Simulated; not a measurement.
A set of 12 reactions (group exchange), with CCSD(T)/CBS values in kJ/mol:

```csv
reaction,ΔE
`C#CC(O)S` + GeH₄ → `C#C[CH](O)[GeH3]` + H₂S,-25.0
`FCN[SiH3]` + `[SiH3]C(Br)Br` → `FCN[SiH2][SiH3]` + `BrCBr`,1.7
`C[O][GeH]([OH])[F]` + CH₃NH₂ → `N[CH2][GeH]([OH])[F]` + CH₃OH,60.4
`O[SiH](O)[GeH3]` + `CCOC(O)F` → `OC(F)[O][GeH3]` + `CC[SiH](O)O`,-106.0
`BCC(C)N` + `CB(C)C` → `BB(C)C` + `CCC(C)N`,63.1
`CC1[SiH2]B1Cl` + `CO[SiH2]S` → `CO[SiH](C)S` + `ClB1C[SiH2]1`,-57.6
`B[SiH2]N=C` + `CNC(C)O` → `BNC(C)O` + `C=N[SiH2]C`,-258.8
`FB(F)C1CO1` + `C1CC1` → `FB(F)C1CC1` + `C1CO1`,-21.9
`BCC(C)N` + `C#CC(C)C` → `C#CC(C)(C)C` + `BCCN`,5.1
`C[Si](F)(F)[SnH3]` + `FCF` → `C[Si](F)(F)F` + `F[CH2][SnH3]`,-166.2
`CC(F)[O][GaH][NH2]` + `[F][SnH3]` → `C[CH](F)[SnH2][F]` + `[NH2][GaH][OH]`,-0.6
`O[SiH2]C[SiH2]S` + `[SnH4]` → `S[SiH2][SnH3]` + `C[SiH2]O`,-22.0
```

Gas-phase electronic energies from the program, PBE0-D4/def2-TZVP geometries. CBS: MP2 limit from def2 TZ/QZ plus the TZ coupled-cluster correction, frozen cores. This one scheme is used for every species. DFT in def2-TZVPP. def2 core potentials past Kr. For Br, Ga, Ge, Sn outer-core shells are correlated without core-valence functions, which leaves a few kJ/mol of doubt a bond. Scalar relativity is left out up to krypton. One conformer a species, not always the lowest.

(1) Give the mean, mean absolute and largest difference (level minus CCSD(T)/CBS, kJ/mol) for: PBE-D4, PBE0-D4, ωB97X-V, B2PLYP, r2SCAN, HF/def2-TZVPP, MP2/def2-TZVPP, SCS-MP2/def2-TZVPP, CCSD/def2-TZVPP, HF/def2-QZVPP, MP2/def2-QZVPP, SCS-MP2/def2-QZVPP, HF/CBS(def2), MP2/CBS(def2). (An estimate is asked.)

The largest T1 diagnostic in the set is 0.014, for `[NH2][GaH][OH]` (customary mark 0.02).

CCSD(T)/CBS is a level of theory with its own doubt, and the functionals carry their triple-zeta basis error, so these figures describe this set and don't rank the functionals.

Results:

(1) Computed: 
```
             level  mean  mean absolute  largest
            PBE-D4   3.1            8.6     28.9
           PBE0-D4   2.8            6.8     22.6
           ωB97X-V   3.5            5.3     14.7
            B2PLYP   1.6            3.1      8.0
            r2SCAN   2.0            4.9     11.3
     HF/def2-TZVPP   4.9            6.9     30.4
    MP2/def2-TZVPP  -0.1            4.8    -12.0
SCS-MP2/def2-TZVPP   1.4            4.7    -11.2
   CCSD/def2-TZVPP   1.7            3.1     11.9
     HF/def2-QZVPP   4.7            7.0     29.6
    MP2/def2-QZVPP  -1.2            4.6    -11.3
SCS-MP2/def2-QZVPP   0.2            4.0    -11.1
      HF/CBS(def2)   4.7            7.1     29.5
     MP2/CBS(def2)  -2.0            4.6    -11.2
```

Wall times of runs on species here (3 to 16 atoms): PBE-D4/def2-TZVPP single point (47 runs), 0.2 to 9 s each on 2 to 4 threads, plus one NVIDIA H100 GPU for 4 of the runs; wB97X-V/def2-TZVPP single point (47 runs), 0.45 to 13 s each on 2 to 4 threads, plus one NVIDIA H100 GPU for 4 of the runs; PBE0-D4/def2-TZVP relaxation (47 runs), 0.6 to 89 s each on 2 to 4 threads, plus one NVIDIA H100 GPU for 7 of the runs; PBE0-D4/def2-TZVP vibrational analysis (31 runs), 2.9 s to 4 min each on 2 to 4 threads, plus one NVIDIA H100 GPU for 3 of the runs. They ran on various AMD EPYC, Arm Neoverse and Intel Xeon processors (where recorded). Some hosts and some GPUs were shared, and the program was a development build.
